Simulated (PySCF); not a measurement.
Someone meant to run TPSS/6-31G* (PySCF) on H$_{6}$Al$_{2}$O$_{2}$, singlet, at a GFN2-xTB geometry (such geometries of metal compounds can be far from the true shape).

The PySCF input:
```python
from pyscf import gto, scf, dft

mol = gto.M(
    atom='''
Al    1.36849275    0.15960870   -0.00757608
Al   -1.36849275   -0.15960870    0.00757608
O    -0.14082210    1.20710104   -0.00662526
H    -0.25166317    2.15721025   -0.01184000
H     2.07444989    0.24945000    1.35586551
H     2.06124104    0.23289984   -1.37876102
O     0.14082210   -1.20710104    0.00662526
H     0.25166317   -2.15721025    0.01184000
H    -2.06124104   -0.23289984    1.37876102
H    -2.07444989   -0.24945000   -1.35586551
''',
    basis='6-31g*',
    verbose=4,
)

mf = dft.RKS(mol)
mf.xc = 'tpss,lyp'
mf.kernel()
```

What the program printed (banner, timings and long lists left out):

```
PySCF version 2.14.0

[INPUT] verbose = 4
[INPUT] num. atoms = 10
[INPUT] num. electrons = 48
[INPUT] charge = 0
[INPUT] spin (= nelec alpha-beta = 2S) = 0
[INPUT] symmetry False subgroup None
[INPUT] Mole.unit = angstrom
[INPUT] Symbol           X                Y                Z      unit          X                Y                Z       unit  Magmom
[INPUT]  1 Al     1.368492750000   0.159608700000  -0.007576080000 AA    2.586076500953   0.301616730098  -0.014316716298 Bohr   0.0
[INPUT]  2 Al    -1.368492750000  -0.159608700000   0.007576080000 AA   -2.586076500953  -0.301616730098   0.014316716298 Bohr   0.0
[INPUT]  3 O     -0.140822100000   1.207101040000  -0.006625260000 AA   -0.266115201286   2.281090370278  -0.012519926904 Bohr   0.0
[INPUT]  4 H     -0.251663170000   2.157210250000  -0.011840000000 AA   -0.475574466940   4.076536565605  -0.022374357315 Bohr   0.0
[INPUT]  5 H      2.074449890000   0.249450000000   1.355865510000 AA    3.920142151234   0.471392181773   2.562214475644 Bohr   0.0
[INPUT]  6 H      2.061241040000   0.232899840000  -1.378761020000 AA    3.895181042314   0.440116912055  -2.605480719026 Bohr   0.0
[INPUT]  7 O      0.140822100000  -1.207101040000   0.006625260000 AA    0.266115201286  -2.281090370278   0.012519926904 Bohr   0.0
[INPUT]  8 H      0.251663170000  -2.157210250000   0.011840000000 AA    0.475574466940  -4.076536565605   0.022374357315 Bohr   0.0
[INPUT]  9 H     -2.061241040000  -0.232899840000   1.378761020000 AA   -3.895181042314  -0.440116912055   2.605480719026 Bohr   0.0
[INPUT] 10 H     -2.074449890000  -0.249450000000  -1.355865510000 AA   -3.920142151234  -0.471392181773  -2.562214475644 Bohr   0.0

nuclear repulsion = 228.025891304558
number of shells = 40
number of NR pGTOs = 180
number of NR cGTOs = 76
basis = 6-31g*
ecp = {}

******** <class 'pyscf.dft.rks.RKS'> ********
method = RKS
initial guess = minao
damping factor = 0
level_shift factor = 0
DIIS = <class 'pyscf.scf.diis.CDIIS'>
diis_start_cycle = 1
diis_space = 8
diis_damp = 0
SCF conv_tol = 1e-09
SCF conv_tol_grad = None
SCF max_cycles = 50
direct_scf = True
direct_scf_tol = 1e-13
XC library pyscf.dft.libxc version 7.1.2
    S. Lehtola, C. Steigemann, M. J. T. Oliveira, and M. A. L. Marques,  SoftwareX 7, 1–5 (2018)
XC functionals = tpss,lyp
    J. Tao, J. P. Perdew, V. N. Staroverov, and G. E. Scuseria,  Phys. Rev. Lett. 91, 146401 (2003)
    J. P. Perdew, J. Tao, V. N. Staroverov, and G. E. Scuseria,  J. Chem. Phys. 120, 6898 (2004)
    C. Lee, W. Yang, and R. G. Parr,  Phys. Rev. B 37, 785 (1988)
    B. Miehlich, A. Savin, H. Stoll, and H. Preuss,  Chem. Phys. Lett. 157, 200 (1989)
radial grids:
    Treutler-Ahlrichs [JCP 102, 346 (1995); DOI:10.1063/1.469408] (M4) radial grids

becke partition: Becke, JCP 88, 2547 (1988); DOI:10.1063/1.454033
pruning grids: <function nwchem_prune>
grids dens level: 3
symmetrized grids: False
atomic radii adjust function: <function treutler_atomic_radii_adjust>
small_rho_cutoff = 0
Set gradient conv threshold to 3.16228e-05
Initial guess from minao.
tot grids = 125376
init E= -639.274966025574
  HOMO = -0.322368246147119  LUMO = -0.0637213016223743  gap/eV = 7.03814
cycle= 1 E= -638.964009764512  delta_E= 0.311  |g|= 1.07  |ddm|= 2.69
  HOMO = -0.105546451763839  LUMO = -0.0114857837997908  gap/eV = 2.55952
cycle= 2 E= -638.377941986686  delta_E= 0.586  |g|= 2.03  |ddm|= 2.49
  HOMO = -0.227607446983849  LUMO = -0.0408528348019463  gap/eV = 5.08185
cycle= 3 E= -639.178133749572  delta_E= -0.8  |g|= 0.116  |ddm|=    2
  HOMO = -0.23891997002744  LUMO = -0.0352497390398385  gap/eV = 5.54215
cycle= 4 E= -639.182436677621  delta_E= -0.0043  |g|= 0.0178  |ddm|= 0.217
  HOMO = -0.236522777805371  LUMO = -0.0360163526404165  gap/eV = 5.45606
cycle= 5 E= -639.182561354019  delta_E= -0.000125  |g|= 0.0015  |ddm|= 0.0299
  HOMO = -0.236485674280939  LUMO = -0.0360262925314165  gap/eV = 5.45478
cycle= 6 E= -639.182561945553  delta_E= -5.92e-07  |g|= 0.000201  |ddm|= 0.00229
  HOMO = -0.236508208911193  LUMO = -0.036038018754049  gap/eV = 5.45507
cycle= 7 E= -639.182561956017  delta_E= -1.05e-08  |g|= 3.72e-05  |ddm|= 0.000263
  HOMO = -0.236510799662558  LUMO = -0.0360401180853001  gap/eV = 5.45509
cycle= 8 E= -639.18256195642  delta_E= -4.02e-10  |g|= 5.62e-06  |ddm|= 6.26e-05
  HOMO = -0.236508787388365  LUMO = -0.0360390772814565  gap/eV = 5.45506
Extra cycle  E= -639.182561956425  delta_E= -4.77e-12  |g|= 4.41e-06  |ddm|= 1.85e-05
converged SCF energy = -639.182561956425
```

Problem. Diagnose this run.

Solution. The correlation part of another functional was typed. The run ends without an error, but with the wrong result: -639.18256 Eh against -639.07092 Eh for the correct input (-70.1 kcal/mol). Signs: functional in use tpss,lyp in place of tpss. Mend: 'tpss'.
```diff
 mf = dft.RKS(mol)
-mf.xc = 'tpss,lyp'
+mf.xc = 'tpss'
 mf.kernel()
```
